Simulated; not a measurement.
A set of 12 reactions (ligand exchange), with CCSD(T)/CBS values in kJ/mol:

```csv
reaction,ΔE
`C[Se][Al]([F])[F]` + HCl → `C[Se][Al]([F])[Cl]` + H–F,17.4
`N[B]([SiH3])[GeH3]` + `[NH2][SbH][OH]` → `[OH][SbH][NH][SiH3]` + `N[BH][GeH3]`,-74.1
`O=[CH][Al]([OH])[SiH3]` + CH₃OH → `C[O][Al]([OH])[SiH3]` + `C=O`,-156.8
`C[Si](C)(F)Br` + NH₃ → `C[Si](C)(N)F` + HBr,41.2
`O[SiH2]BO[SiH3]` + CH₃SH → `CSBO[SiH3]` + `O[SiH3]`,-113.0
`C=CC[SiH3]` + `NCBCl` → `[SiH3]NCBCl` + `C=CC`,-41.7
`[CH3][Zn][CH2]C=O` + `N=CO` → `[CH3][Zn][O]C=N` + `CC=O`,-47.0
`O[Si@H](F)C[Si@H](O)F` + H₂Se → `O[SiH](F)[SeH]` + `C[SiH](O)F`,-38.7
`CB[SiH](C)F` + PH₃ → `CBP` + `C[SiH2]F`,-56.2
`[OH][Ga]([F])[Cl]` + NH₃ → `[NH2][Ga]([F])[Cl]` + H₂O,5.3
`OC[SiH2]F` + H₂Te → `OC[SiH2][TeH]` + H–F,69.1
`C[O][GeH]([Cl])[SeH]` + HCl → `[Cl][GeH]([Cl])[SeH]` + CH₃OH,-27.0
```

Program: an electronic-structure code. Geometries: PBE0-D4/def2-TZVP. ΔE: electronic, gas phase. CCSD(T)/CBS is the MP2 limit (def2-TZVPP, def2-QZVPP) plus CCSD(T) − MP2 in def2-TZVPP, frozen cores. This one scheme is used for every species. Functionals use def2-TZVPP. B3LYP here is the variant with VWN-RPA as its local correlation; programs differ in this. Elements past krypton have def2 core potentials. For Br, Ga, Ge, Sb, Se, Te outer-core shells are correlated without core-valence functions, which leaves a few kJ/mol of doubt a bond. Scalar relativity is left out up to krypton. Each species was taken in one conformer, which may not be the lowest.

(1) Give the mean, mean absolute and largest difference (level minus CCSD(T)/CBS, kJ/mol) for: r2SCAN-D4, PBE0-D4, ωB97M-V, PBE, PBE0, B3LYP, HF/def2-TZVPP, SCS-MP2/def2-TZVPP, CCSD/def2-TZVPP, CCSD(T)/def2-TZVPP, MP2/def2-QZVPP, SCS-MP2/def2-QZVPP, HF/CBS(def2), MP2/CBS(def2). (An estimate is asked.)

The largest T1 diagnostic in the set is 0.016, for `[CH3][Zn][O]C=N` (customary mark 0.02).

CCSD(T)/CBS is a level of theory with its own doubt, and the functionals carry their triple-zeta basis error, so these figures describe this set and don't rank the functionals.

Answers

(1) Computed: 
```
             level  mean  mean absolute  largest
         r2SCAN-D4   1.7            3.8      8.7
           PBE0-D4   1.8            5.2     11.8
           ωB97M-V   2.0            3.4     11.0
               PBE   4.5            7.3     18.9
              PBE0   2.2            5.3     12.5
             B3LYP   2.4            5.8     20.2
     HF/def2-TZVPP  -2.0           10.7     34.1
SCS-MP2/def2-TZVPP  -0.5            4.5     10.2
   CCSD/def2-TZVPP   1.5            4.2     12.3
CCSD(T)/def2-TZVPP   1.7            3.1      7.4
    MP2/def2-QZVPP  -2.6            4.2     -9.9
SCS-MP2/def2-QZVPP  -1.5            3.9     -9.8
      HF/CBS(def2)  -2.2           11.7     36.1
     MP2/CBS(def2)  -3.3            5.0    -10.2
```

Wall times of runs on species here (2 to 13 atoms): PBE0-D4/def2-TZVPP single point (44 runs), 0.15 to 8.5 s each on 2 to 4 threads, plus one NVIDIA H100 GPU for 2 of the runs; B97M-V/def2-TZVPP single point (34 runs), 0.45 to 13 s each on 2 to 4 threads; CCSD(T)/def2-QZVPP single point (12 runs), 0.75 s to 9.2 min each on 2 to 4 threads; MP2/def2-QZVPP single point (29 runs), 4.3 to 33 s each on 2 to 4 threads, plus one NVIDIA H100 GPU for 3 of the runs; CCSD(T)/def2-TZVPP single point (41 runs), 0.25 s to 4.9 min each on 2 to 4 threads, plus one NVIDIA H100 GPU for 4 of the runs; PBE0-D4/def2-TZVP vibrational analysis (34 runs), 0.8 s to 3.1 min each on 2 to 4 threads. They ran on various AMD EPYC, Arm Neoverse and Intel Xeon processors (where recorded). Some hosts and some GPUs were shared with other jobs. The program was a development build.
